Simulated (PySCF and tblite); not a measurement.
The numbers below are computed, except where a source is named.
C6H13N, numbered as in [NH2:1][CH:2]1[CH2:3][CH2:4][CH2:5][CH2:6][CH2:7]1.

Conformers came from 90 starts (ETKDG and KDG, MMFF94s, GFN2-xTB); geometries are PBE0-D3(BJ)/def2-SVP. Energies: PBE0-D3(BJ)/def2-TZVP (IEF-PCM, chloroform), with GFN2-xTB thermal terms (modes under about 100 cm⁻¹ blended into free rotors). Symmetry numbers and mirror images are counted. Conformers within 3 kcal/mol (GFN2-xTB free energy) were kept, 8 at most. Couplings: B3LYP/pcSseg-1 with pcJ-1 on H (gas phase; spin-dipole term only for pairs with B, N, F, Si or P). Couplings are for ¹H. Of two unlike H on one atom, a is the less shielded (WP04/pcSseg-1 (IEF-PCM, chloroform)). (PySCF 2.14, tblite 0.8.)

Torsions listed: H1–N1–C2–C3. The 6-ring runs over atoms 2–3–4–5–6–7. Of a mirror pair one member is shown.

```tsv
conformer	shape	weight %
1	6-ring chair (all substituents equatorial); -179°	57.0
2	6-ring chair (all substituents equatorial); -61°	36.2
3	6-ring chair (N1 axial); 180°	4.3
4	6-ring chair (N1 axial); -61°	2.5
```

Q: Give the couplings in each conformer and the averages at 298.15 K (pairs that fast motion interchanges averaged).

A: 
| coupling | pairs | 1 | 2 | 3 | 4 | average (Hz) |
| --- | --- | --- | --- | --- | --- | --- |
| ²J(H1,H1) | 1 | -10.9 | -10.7 | -10.6 | -10.3 | -10.8 |
| ³J(H1,H2) | 2 | 9.7 | 2.6 | 10.0 | 2.5 | 6.9 |
| ³J(H2,H3b) | 2 | 11.7 | 11.2 | 3.1 | 3.3 | 10.9 |
| ³J(H2,H3a) | 2 | 4.2 | 4.4 | 4.3 | 3.4 | 4.3 |
| ⁴J(H2,H4a) | 2 | -0.6 | -0.7 | -0.9 | -1.0 | -0.7 |
| ²J(H3b,H3a) | 2 | -14.2 | -14.3 | -14.7 | -15.0 | -14.3 |
| ³J(H3b,H4b) | 2 | 14.2 | 14.8 | 3.2 | 3.2 | 13.7 |
| ³J(H3b,H4a) | 2 | 4.2 | 4.2 | 4.1 | 4.1 | 4.2 |
| ⁴J(H3b,H5a) | 2 | -0.5 | -0.5 | -0.6 | -0.6 | -0.5 |
| ⁴J(H3b,H7a) | 2 | -0.5 | -0.6 | 0.0 | 0.0 | -0.5 |
| ³J(H3a,H4b) | 2 | 4.0 | 3.9 | 4.6 | 4.3 | 4.0 |
| ³J(H3a,H4a) | 2 | 3.5 | 3.5 | 15.2 | 14.7 | 4.3 |
| ⁴J(H3a,H5a) | 2 | 1.3 | 1.2 | 0.0 | 0.0 | 1.2 |
| ⁴J(H3a,H5b) | 2 | -0.6 | -0.6 | -0.6 | -0.6 | -0.6 |
| ⁴J(H3a,H7a) | 1 | 2.0 | 2.1 | 0.4 | 0.3 | 1.9 |
| ²J(H4b,H4a) | 2 | -15.0 | -14.9 | -15.4 | -14.3 | -15.0 |
| ³J(H4b,H5a) | 2 | 4.1 | 4.2 | 4.2 | 4.2 | 4.2 |
| ³J(H4b,H5b) | 2 | 14.2 | 14.2 | 3.2 | 3.2 | 13.5 |
| ⁴J(H4b,H6a) | 2 | -0.5 | -0.6 | -0.6 | -0.6 | -0.6 |
| ³J(H4a,H5a) | 2 | 3.2 | 3.1 | 14.4 | 14.5 | 3.9 |
| ³J(H4a,H5b) | 2 | 4.1 | 4.2 | 4.2 | 4.2 | 4.2 |
| ⁴J(H4a,H6a) | 1 | 1.8 | 1.6 | 0.0 | 0.0 | 1.6 |
| ²J(H5a,H5b) | 1 | -14.8 | -14.7 | -14.8 | -14.6 | -14.8 |

Run time: the calculation behind this (20 atoms in its input) took 6.8 min (wall time) on one thread of Intel Xeon Platinum 8559C. The host was shared, so the time is rough.
